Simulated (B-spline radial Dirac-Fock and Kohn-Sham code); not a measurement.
## Electron momentum distribution of Np⁶⁴⁺: Compton profiles

System: the Np⁶⁴⁺ ion, [Ar] 3d10 4s1.

Level of theory: the impulse approximation on relativistic Hartree-Fock (Dirac-Fock) wave functions, averaged over the configuration; a radial B-spline solver. pz is in atomic units of momentum; subshell profiles are per electron, for a selection of subshells; open shells are spread over both j values by their weights.

```
  pz   J total   J 2p1/2   J 3s1/2   J 4s1/2
   0    0.7995    0.0125    0.0555    0.0923
0.68    0.7965    0.0125    0.0551    0.0902
   1    0.7930    0.0125    0.0547    0.0877
 1.5    0.7853    0.0125    0.0536    0.0823
 2.1    0.7728    0.0125    0.0519    0.0737
 3.2    0.7433    0.0125    0.0475    0.0551
 4.6    0.7012    0.0125    0.0404    0.0332
 6.8    0.6375    0.0125    0.0279    0.0156
  10    0.5439    0.0124    0.0135    0.0131
  15    0.3786    0.0118   0.00505   0.00593
  21    0.2281    0.0106   0.00447   0.00160
  31    0.1043   0.00759   0.00227   0.00111
  46   0.03915   0.00369  0.000299  0.000145
  68   0.01369   0.00113  0.000142  4.81e-05
  99  0.004838  0.000255  9.27e-05  3.27e-05
 150  0.001367  4.01e-05  2.94e-05  1.04e-05
```

J(0) = 0.7995. The 3p3/2 subshell gives the largest part, 18 %.

Mean momentum ⟨p⟩ by subshell (a.u.): 1s1/2 114, 2s1/2 40.5, 2p1/2 52.5, 2p3/2 42.0, 3s1/2 20.6, 3p1/2 24.4, 3p3/2 21.4, 3d3/2 25.5, 3d5/2 24.6, 4s1/2 13.1.

Values without a named source are computed, but for edge energies of neutral atoms, which are taken from tables.
